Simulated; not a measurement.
Relaxation of TiCl2(OH) (ligands placed rigidly round Ti1: T-shaped). Method: B3LYP (VWN5)/def2-TZVP, unrestricted.

Input:
```yaml
crystal:
  periodic: [false, false, false]
  atoms:
    - { symbol: Ti, position_ang: [-0.8606, 0.0004, 0.0014] }
    - { symbol: Cl, position_ang: [-0.8606, 0.0004, 2.1169] }
    - { symbol: Cl, position_ang: [-0.8606, 0.0004, -2.112] }
    - { symbol: O, position_ang: [0.8127, 0.0004, 0.0014] }
    - { symbol: H, position_ang: [1.7691, -0.0017, -0.0077] }
basis:
  gaussian: { orbitals: def2-TZVP }
hamiltonian:
  xc: b3lyp5
magnetization:
  spin_polarized: true
  initial_magnetization: 1
relax:
  f_tol: 0.004
  max_steps: 150
  escape_saddle: false
```

Output:

```
[...]
integrals: 0.09 GiB planned
1184 factors; their error is unknown
mean field: 1.10 GiB planned
mean field evaluation 1: about -50215.7573 eV, gradient 4.7e1 eV
mean field evaluation 2: about -50155.0197 eV, gradient 1.4e2 eV
mean field evaluation 4: about -50221.6875 eV, gradient 2.0e1 eV
mean field evaluation 8: about -50223.3093 eV, gradient 8.5e-2 eV
mean field evaluation 16: about -50223.4711 eV, gradient 4.9e-4 eV
mean field evaluation 32: about -50223.3946 eV, gradient 1.4e0 eV
mean field -50223.47106040 eV, -1845.6785187785 hartree, gradient 4.2e-5 eV, S^2 0.753052; 6 other end points of the search recorded, 0 dependent functions left out
the calculation of the forces begins
reference -50223.47130127 eV, -1845.6785276301 hartree; 33, 32 occupied and 123, 124 virtual orbitals, 1184 factors
relax step   1: F+E_penalty+E_count = -50223.47106040 eV  Δ(F+E_penalty+E_count) = +0.000e0 eV  max|allowed force component| = 3.319e0 eV/Å  Δτ_max = 0.0000 Å  (81 SCF iters, accepted)
these checks for a lower state are left out or cut short: starts, cluster_reference, orbital_swaps, neighbouring_geometries, increment
integrals: 0.09 GiB planned
1184 factors; their error is unknown
mean field: 1.08 GiB planned
mean field -50224.47053542 eV, -1845.7152488080 hartree, gradient 1.3e-5 eV, S^2 0.753530; 0 other end points of the search recorded, 0 dependent functions left out
the calculation of the forces begins
reference -50224.47078224 eV, -1845.7152578782 hartree; 33, 32 occupied and 123, 124 virtual orbitals, 1184 factors
relax step   2: F+E_penalty+E_count = -50224.47053542 eV  Δ(F+E_penalty+E_count) = -9.995e-1 eV  max|allowed force component| = 1.134e0 eV/Å  Δτ_max = 0.1947 Å  (67 SCF iters, accepted)
these checks for a lower state are left out or cut short: starts, cluster_reference, orbital_swaps, neighbouring_geometries, increment
integrals: 0.09 GiB planned
1184 factors; their error is unknown
mean field: 1.08 GiB planned
mean field -50224.88205214 eV, -1845.7303717683 hartree, gradient 1.4e-5 eV, S^2 0.753649; 0 other end points of the search recorded, 0 dependent functions left out
the calculation of the forces begins
reference -50224.88230302 eV, -1845.7303809880 hartree; 33, 32 occupied and 123, 124 virtual orbitals, 1184 factors
relax step   3: F+E_penalty+E_count = -50224.88205214 eV  Δ(F+E_penalty+E_count) = -4.115e-1 eV  max|allowed force component| = 6.280e-1 eV/Å  Δτ_max = 0.1948 Å  (68 SCF iters, accepted)
these checks for a lower state are left out or cut short: starts, cluster_reference, orbital_swaps, neighbouring_geometries, increment
integrals: 0.09 GiB planned
1184 factors; their error is unknown
mean field: 1.08 GiB planned
mean field evaluation 64: about -50225.0987 eV, gradient 2.9e-5 eV
mean field -50225.09869917 eV, -1845.7383333998 hartree, gradient 6.4e-6 eV, S^2 0.753842; 0 other end points of the search recorded, 0 dependent functions left out
the calculation of the forces begins
reference -50225.09895258 eV, -1845.7383427124 hartree; 33, 32 occupied and 123, 124 virtual orbitals, 1184 factors
relax step   4: F+E_penalty+E_count = -50225.09869917 eV  Δ(F+E_penalty+E_count) = -2.166e-1 eV  max|allowed force component| = 1.405e0 eV/Å  Δτ_max = 0.2000 Å  (69 SCF iters, accepted)
these checks for a lower state are left out or cut short: starts, cluster_reference, orbital_swaps, neighbouring_geometries, increment
integrals: 0.09 GiB planned
1184 factors; their error is unknown
mean field: 1.08 GiB planned
mean field -50225.23440647 eV, -1845.7433205510 hartree, gradient 2.8e-6 eV, S^2 0.753615; 0 other end points of the search recorded, 0 dependent functions left out
the calculation of the forces begins
reference -50225.23466028 eV, -1845.7433298785 hartree; 33, 32 occupied and 123, 124 virtual orbitals, 1184 factors
relax step   5: F+E_penalty+E_count = -50225.23440647 eV  Δ(F+E_penalty+E_count) = -1.357e-1 eV  max|allowed force component| = 4.556e-1 eV/Å  Δτ_max = 0.1956 Å  (66 SCF iters, accepted)
these checks for a lower state are left out or cut short: starts, cluster_reference, orbital_swaps, neighbouring_geometries, increment
integrals: 0.09 GiB planned
1184 factors; their error is unknown
mean field: 1.08 GiB planned
mean field -50225.24854360 eV, -1845.7438400812 hartree, gradient 8.5e-6 eV, S^2 0.753616; 0 other end points of the search recorded, 0 dependent functions left out
the calculation of the forces begins
reference -50225.24879743 eV, -1845.7438494093 hartree; 33, 32 occupied and 123, 124 virtual orbitals, 1184 factors
relax step   6: F+E_penalty+E_count = -50225.24854360 eV  Δ(F+E_penalty+E_count) = -1.414e-2 eV  max|allowed force component| = 1.538e-1 eV/Å  Δτ_max = 0.0778 Å  (58 SCF iters, accepted)
these checks for a lower state are left out or cut short: starts, cluster_reference, orbital_swaps, neighbouring_geometries, increment
integrals: 0.09 GiB planned
1184 factors; their error is unknown
mean field: 1.08 GiB planned
mean field evaluation 96: about -50225.2509 eV, gradient 1.7e-3 eV
mean field -50225.25094113 eV, -1845.7439281887 hartree, gradient 2.3e-5 eV, S^2 0.753513; 0 other end points of the search recorded, 0 dependent functions left out
the calculation of the forces begins
reference -50225.25119447 eV, -1845.7439374988 hartree; 33, 32 occupied and 123, 124 virtual orbitals, 1184 factors
relax step   7: F+E_penalty+E_count = -50225.25094113 eV  Δ(F+E_penalty+E_count) = -2.398e-3 eV  max|allowed force component| = 6.959e-2 eV/Å  Δτ_max = 0.0193 Å  (58 SCF iters, accepted)
these checks for a lower state are left out or cut short: starts, cluster_reference, orbital_swaps, neighbouring_geometries, increment
integrals: 0.09 GiB planned
1184 factors; their error is unknown
mean field: 1.07 GiB planned
mean field -50225.25142222 eV, -1845.7439458685 hartree, gradient 2.4e-6 eV, S^2 0.753543; 0 other end points of the search recorded, 0 dependent functions left out
the calculation of the forces begins
reference -50225.25167571 eV, -1845.7439551840 hartree; 33, 32 occupied and 123, 124 virtual orbitals, 1184 factors
relax step   8: F+E_penalty+E_count = -50225.25142222 eV  Δ(F+E_penalty+E_count) = -4.811e-4 eV  max|allowed force component| = 9.190e-4 eV/Å  Δτ_max = 0.0062 Å  (64 SCF iters, accepted)
integrals: 0.09 GiB planned
1184 factors; their error is unknown
mean field: 1.07 GiB planned
mean field evaluation 128: about -50225.2513 eV, gradient 1.5e-1 eV
mean field -50225.25142222 eV, -1845.7439458685 hartree, gradient 2.4e-6 eV, S^2 0.753543; 5 other end points of the search recorded, 0 dependent functions left out
the calculation of the forces begins
reference -50225.25167571 eV, -1845.7439551840 hartree; 33, 32 occupied and 123, 124 virtual orbitals, 1184 factors
Total energy: -50225.25167571 eV, -1845.7439551840 hartree
Atom 0 at    -0.457504     0.000605     0.001986 Å, force     0.000028     0.000156     0.000383 eV/Å
Atom 1 at    -1.562999     0.000526     1.935618 Å, force    -0.000027     0.000012     0.000722 eV/Å
Atom 2 at    -1.564961     0.000525    -1.930415 Å, force    -0.000078     0.000011    -0.000792 eV/Å
Atom 3 at     1.314044    -0.000047     0.001461 Å, force     0.000770    -0.000541    -0.000919 eV/Å
Atom 4 at     2.271421    -0.001709    -0.008651 Å, force    -0.000692     0.000361     0.000606 eV/Å
Dipole moment:     0.628376    -0.000414    -0.004350 e Å
```

Vibrations at the relaxed geometry, end of the output:

```
integrals: 0.09 GiB planned
1184 factors; their error is unknown
mean field: 1.07 GiB planned
mean field -50225.25142048 eV, -1845.7439458046 hartree, gradient 2.1e-6 eV, S^2 0.753543; 0 other end points of the search recorded, 0 dependent functions left out
the calculation of the forces begins
reference -50225.25167397 eV, -1845.7439551201 hartree; 33, 32 occupied and 123, 124 virtual orbitals, 1184 factors
Total energy: -50225.25167571 eV, -1845.7439551840 hartree
Atom 0 at    -0.457504     0.000605     0.001986 Å, force     0.000026     0.000154     0.000381 eV/Å
Atom 1 at    -1.562999     0.000526     1.935618 Å, force    -0.000028     0.000012     0.000723 eV/Å
Atom 2 at    -1.564961     0.000525    -1.930415 Å, force    -0.000078     0.000010    -0.000792 eV/Å
Atom 3 at     1.314043    -0.000047     0.001461 Å, force     0.000773    -0.000536    -0.000919 eV/Å
Atom 4 at     2.271421    -0.001709    -0.008651 Å, force    -0.000692     0.000361     0.000606 eV/Å
Dipole moment:     0.628376    -0.000415    -0.004350 e Å
Vibrations: 93.63 105.95 128.88 159.01 338.12 382.98 480.84 804.07 3913.88 cm⁻¹, zero-point energy 0.397205 eV
```

Outcome: the intended bonds are there, in a shape that is trigonal planar; minimum. The multiplicity was held at 2; other spin states were not compared, and one may lie lower. <S²> = 0.75. Bonds are judged by distance (1.2 times the sum of covalent radii, 1.32 for bridging hydrogen, 1.5 where pieces are held stiffly; atoms across a flat four-ring of two O, N, S or halogen bridges, and doubly bridged s-block atoms, are not joined).
